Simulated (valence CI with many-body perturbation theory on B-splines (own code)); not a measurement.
## Run record, Md51+

Computed by configuration interaction combined with many-body perturbation theory (CI+MBPT): four valence electrons over a frozen Dirac-Fock core [Kr] 4d10, radial functions for each j: 7 s, 7 p, 7 d, 7 f, 4 g, 2 h, with the one-electron correlation potential Σ1 (screened to all orders), the two-electron term Σ2, the three-electron term Σ3, Breit, model QED; selected single and double excitations, second order for the rest, scaled by the run's own slope (own B-spline code, finite nucleus).

Command, and the settings that its task file holds:

```sh
python run_cv.py task.json out
```

```
atom Md  Z=101  mass_number=258  rms_radius_fm=5.8921
core [Kr] 4d10
valence 4f4
avg = 1
basis = M
beyond = 1
breit = 1
cap = 32000
capref = 2200
cscale = 1
de = 0.0
dress = 0
eps = 2e-08
extrap = 1
h = 0.27
hh = 1
l2 = 3
lcore = 6
maxit = 60
n2 = 5
natural = 1
nlev = 190
nno = [4, 4, 4, 5, 3, 2]
nroot = 40
nsp = [3, 3, 3, 2, 1, 0]
pt2 = 1
qed = 1
rpa = 1
s1 = 1
s2 = 1
s3 = 1
screen = 1
tol = 2e-05
whole = 1
```

It took 2.2 min on 1 thread of Intel(R) Xeon(R) Processor @ 2.30GHz (shared host).

Log. The first blocks belong to the next ion, which gives the ionisation energy. Fields: 2J, parity (1 odd), roots, reference size, generating configurations, candidates as configurations/state functions, variational space P, stored matrix elements, Davidson steps; e2 is the range of second-order energies in hartree. The first line gives the box (bohr), its intervals, the orbitals and the steps of their self-consistent field. Window is the range of levels sought, series limit the energy at which the first omitted orbital would enter, core excitation an estimate of the first excitation out of the core, left out the lowest levels not solved, and shifts from estimates the range by which levels moved from their first estimate, all in cm⁻¹.

```
rmax 2.9 intervals 56 orbitals 61 references ['4f4', '4f3 5s', '4f3 5p', '4f3 5d', '4f2 5s2'] scf 3 t 1.2
2J=9 par=1 roots 2 ref 39 generators 3 cand 1808/6103 P 790/2606 nnz 2.2e+06 it 4
2J=9 par=1 roots 2 ref 39 generators 5 cand 1878/6163 P 1240/4149 nnz 4.8e+06 it 4
   second order: generators 7 cand 2284/7612 e2 -0.00002 -0.00000
2J=3 par=1 roots 2 ref 33 generators 4 cand 1794/4745 P 950/2514 nnz 1.9e+06 it 4
2J=3 par=1 roots 2 ref 33 generators 4 cand 860/2264 P 1359/3652 nnz 3.7e+06 it 3
   second order: generators 7 cand 2137/5504 e2 -0.00001 -0.00001
2J=5 par=1 roots 2 ref 42 generators 3 cand 1863/6114 P 899/3045 nnz 2.8e+06 it 4
2J=5 par=1 roots 2 ref 42 generators 4 cand 981/3111 P 1357/4540 nnz 5.6e+06 it 4
   second order: generators 7 cand 2279/7263 e2 -0.00001 -0.00001
reference levels 1472, estimated 287, window 4619484 1/cm; series limit 13625765, core excitation 2887178
2J=8 par=0 roots 20 ref 137 generators 8 cand 4382/42922 P 449/6383 nnz 8.5e+06 it 7
2J=8 par=0 roots 20 ref 137 generators 9 cand 5025/49485 P 2449/28013 nnz 1.5e+08 it 8
   second order: generators 12 cand 8082/95219 e2 -0.00026 -0.00002
2J=4 par=0 roots 18 ref 116 generators 8 cand 4329/34444 P 607/6400 nnz 8.1e+06 it 7
2J=4 par=0 roots 18 ref 116 generators 9 cand 4865/39675 P 3009/26938 nnz 1.2e+08 it 7
   second order: generators 12 cand 5071/44921 e2 -0.00009 -0.00001
2J=0 par=0 roots 7 ref 30 generators 6 cand 3240/6346 P 2832/6316 nnz 6.1e+06 it 4
2J=0 par=0 roots 7 ref 30 generators 7 cand 3069/6865 P 3502/7662 nnz 8.3e+06 it 4
   second order: generators 13 cand 6438/17862 e2 -0.00003 -0.00000
2J=10 par=0 roots 15 ref 120 generators 7 cand 4290/39405 P 452/6400 nnz 9.1e+06 it 5
2J=10 par=0 roots 15 ref 120 generators 7 cand 4062/35617 P 2462/26970 nnz 1.4e+08 it 7
   second order: generators 9 cand 5454/52045 e2 -0.00015 -0.00001
2J=2 par=0 roots 8 ref 72 generators 6 cand 4088/21980 P 961/6396 nnz 8e+06 it 5
2J=2 par=0 roots 8 ref 72 generators 7 cand 4403/24255 P 2939/17738 nnz 5.3e+07 it 5
   second order: generators 11 cand 6639/46716 e2 -0.00005 -0.00001
2J=12 par=0 roots 14 ref 100 generators 6 cand 4105/33009 P 483/6389 nnz 9.4e+06 it 5
2J=12 par=0 roots 14 ref 100 generators 7 cand 3843/29220 P 2735/26338 nnz 1.3e+08 it 7
   second order: generators 10 cand 6474/71765 e2 -0.00013 -0.00001
2J=14 par=0 roots 8 ref 70 generators 5 cand 3666/24736 P 618/6392 nnz 9.2e+06 it 4
...
2J=16 par=1 roots 4 ref 25 generators 3 cand 2123/12929 P 2430/14705 nnz 3.8e+07 it 5
   second order: generators 10 cand 5790/45679 e2 -0.00003 -0.00002
2J=0 par=1 roots 2 ref 22 generators 2 cand 2924/6108 P 1992/4329 nnz 3.1e+06 it 4
2J=0 par=1 roots 2 ref 22 generators 2 cand 2172/4300 P 2645/5912 nnz 5.4e+06 it 4
   second order: generators 6 cand 4849/12606 e2 -0.00002 -0.00001
2J=18 par=1 roots 1 ref 12 generators 1 cand 1605/8748 P 983/4787 nnz 4.6e+06 it 4
2J=18 par=1 roots 1 ref 12 generators 1 cand 1238/6470 P 1428/7355 nnz 1.1e+07 it 4
   second order: generators 3 cand 3078/17315 e2 -0.00003 -0.00003
left out: unestimated 6705838, estimated 4889141, shifts from estimates -25 to 44
operators 3.7
```

The Davidson iterations converged.

No measured spectrum was set against this ion. As an estimate, large intervals hold to a few tenths of a per cent, small ones and those within an open d or f shell to about a per cent. The list stops below the first excitations out of the core.

```yaml
Valence_energy: -435.6884 hartree
Ionisation_energy: "2829.5 eV (NIST: 2760 ± 140 eV (theoretical))"
Reference_configurations_for_the_orbitals: 4f4, 4f3 5s, 4f3 5p, 4f3 5d, 4f2 5s2
Radial_orbitals: 61
Box_radius: 2.872 bohr
Largest_variational_space: 31395
Lowest_levels: (4f5/2^4) J=4 0.000, (4f5/2^4) J=2 6.349, (4f5/2^4) J=0 19.953, (4f5/2^3 4f7/2) J=5 [a] 20.425, (4f5/2^3 4f7/2) J=4 [a] 24.158, (4f5/2^3 4f7/2) J=1 [a] 25.625, (4f5/2^3 4f7/2) J=6 [a] 26.054, (4f5/2^3 4f7/2) J=7 27.094, (4f5/2^3 4f7/2) J=3 [a] 27.386, (4f5/2^3 4f7/2) J=8 27.774, (4f5/2^3 4f7/2) J=2 [a] 27.819, (4f5/2^3 4f7/2) J=3 [b] 28.643, (4f5/2^3 4f7/2) J=2 [b] 30.102, (4f5/2^3 4f7/2) J=5 [b] 32.556 eV
```

Levels are named by their leading jj configuration (3d3/2^4 stands for four electrons in 3d with j = 3/2), which in mixed levels can hold well under half, so a name can repeat and another be missing. Letters in brackets count levels of one name in rising energy.
